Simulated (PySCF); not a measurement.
**Which determinant of MgAt lies lowest?**

Unrestricted PBE0; Mg aug-cc-pVDZ, At aug-cc-pVDZ-PP with ECP60; scalar-relativistic core potentials (PySCF 2.14). Outer shells of the fragments: Mg 3s2; At 5d10 6s2 6p5.

Followed along the bond (rough minima from three points):

```
2Ms+1   unpaired  ⟨S²⟩ at the start  R at minimum (Å)  Te (eV)
    2        σ ↑               0.75              2.70     0.00
    4  σ ↑, π ↑↑               3.75  none in the scan   ≤ 4.30
```

Solutions found at the starting distance of 2.780 Å, counted from the lowest of them; the search is not exhaustive and high or unbound solutions are not listed, so other states can lie among these:

| 2Ms+1 | unpaired | term | E (eV) | ⟨S²⟩ | ⟨Lz²⟩ | μ (D) |
| --- | --- | --- | --- | --- | --- | --- |
| 2 | σ ↑ | ²Σ⁺ | 0.00 | 0.75 | 0.00 | -3.51 |
| 2 | π ↑ | ²Π | 2.82 | 0.75 | 1.00 | 3.44 |
| 2 | π ↑ | ²Π | 2.85 | 0.77 | 1.00 | -3.16 |
| 4 | σ ↑, π ↑↑ | mixed | 4.44 | 3.75 | 2.01 | 3.31 |
| 4 | σ ↑, π ↑↑ | mixed | 4.58 | 3.75 | 2.01 | 3.56 |
| 4 | σ ↑↑, π ↑ | ⁴Π | 5.42 | 3.75 | 1.01 | -0.50 |
| 4 | σ ↑↑, π ↑ | ⁴Π | 5.44 | 3.75 | 1.00 | 2.41 |
| 4 | σ ↑↑↑ | ⁴Σ⁺ | 6.45 | 3.75 | 0.00 | 0.48 |

A term symbol is given only where ⟨S²⟩ and ⟨Lz²⟩ are close to those of a pure state; real π, δ and φ orbitals otherwise mix terms. A positive dipole means Mg(−)At(+).

These are scalar-relativistic numbers at best; spin–orbit coupling would shift them, the dissociation energy most. Counting both spins, an empty level lies below a filled one in some of these solutions, because spin and occupation are held.

The PySCF run behind this (2 atoms in its input) took 8.9 s (wall time) on one thread of Arm Neoverse V1. The host was shared with other jobs.
